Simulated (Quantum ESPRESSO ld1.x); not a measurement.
Results of a calculation; reference values are marked as such.
Es LXXXIII, 17 electrons, occupied as [Ne] 3s2 3p5.

Level of theory: Dirac Kohn-Sham, LDA (Slater exchange, Perdew-Zunger correlation), spin-unpolarised, spherical densities, point nucleus; open shells fill j = l - 1/2 first (ld1.x of Quantum ESPRESSO 7.5).

Energy parts (eV):
| part | energy |
|---|---|
| total | -682337 |
| kinetic | 935490 |
| electron-nucleus | -1667667 |
| Hartree | 56580 |
| exchange-correlation | -6739 |

Orbitals (lengths in bohr, moments of r in powers of bohr):
\begin{tabular}{lrrr}
orbital & occ. & eigenvalue (eV) & <1/r> \\ \hline
1s1/2 & 2 & -146647 & 141.8 \\
2s1/2 & 2 & -34217.6 & 36.76 \\
2p1/2 & 2 & -33395.8 & 36.51 \\
2p3/2 & 4 & -27752.3 & 25.05 \\
3s1/2 & 2 & -13506.7 & 14.11 \\
3p1/2 & 2 & -13203.1 & 13.97 \\
3p3/2 & 3 & -11678.8 & 10.82 \\
\end{tabular}

The highest occupied level is 3p3/2 at -11678.8 eV. The density falls to 0.001 e/bohr^3 at r = 0.42 bohr. For comparison, the ionisation energy in NIST's Atomic Spectra Database is 11740 eV (theoretical). In exact Kohn-Sham theory the highest level is minus the ionisation energy, but local and semilocal functionals leave it too shallow, through self-interaction and a potential that decays too fast; potentials with the right tail come closer.

Beside tabulated values, note that spin-unpolarised runs miss the spin-polarisation part of the exchange energy of open shells.

Run time: the calculation behind this took 1.1 s on one thread (processor not recorded).
